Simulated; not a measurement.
Values are calculated unless marked as measured or tabulated.
Neutral dubnium inside a hard spherical wall (all orbitals vanish at R), configuration held at [Rn] 5f14 6d3 7s2 and not refilled when levels cross. Code: a radial shooting solver on a logarithmic mesh with Libxc functionals. Model: scalar-relativistic Kohn-Sham, r2SCAN, spin-unpolarised, spherical densities, finite nucleus; meta-GGA in the generalised Kohn-Sham scheme; Fermi nuclear charge, rms radius 5.96 fm (estimated from 0.836 A^(1/3) + 0.57 fm). Eigenvalues in eV, with the zero of energy where the potential of the charges vanishes at infinity; a dash marks a level that is unbound or too diffuse for the functional's potential to be trusted. A positive occupied level is held by the wall or, in an anion where self-interaction has pushed it up, behind a barrier. The pressure on the wall is -dE/dV.

R (bohr),E (hartree),kinetic (hartree),e(6p),e(5f),e(7s),e(6d),"e(7p, empty)","e(7d, empty)",pressure (GPa)
free,-39453.1056,49661.787,-37.966,-24.036,-6.541,-2.880,-0.981,-,0
20,-39453.1056,49661.787,-37.966,-24.036,-6.541,-2.880,-0.980,-,< 0.0001
15,-39453.1056,49661.787,-37.965,-24.036,-6.541,-2.880,-0.972,1.583,< 0.0001
8,-39453.1000,49661.834,-37.645,-23.705,-6.313,-2.605,-0.251,6.212,0.238
6,-39453.0463,49662.180,-36.228,-22.225,-5.114,-1.348,2.284,13.160,4.62
4,-39452.3956,49665.193,-29.986,-15.393,3.544,5.396,17.665,41.153,139
3.5,-39451.6772,49668.289,-26.228,-11.101,11.212,10.330,30.142,60.181,400
3,-39449.9812,49675.569,-19.675,-3.658,26.995,19.599,54.002,93.484,1360
2,-39430.0655,49754.943,29.945,43.404,158.54,90.341,224.31,301.64,32000
1.5,-39365.4269,49986.252,155.91,130.32,455.37,256.29,572.63,690.19,272000

Cost: 10 timed runs behind this needed 0.21 to 0.25 s of wall time each (median 0.23 s), on one thread (processor not recorded).
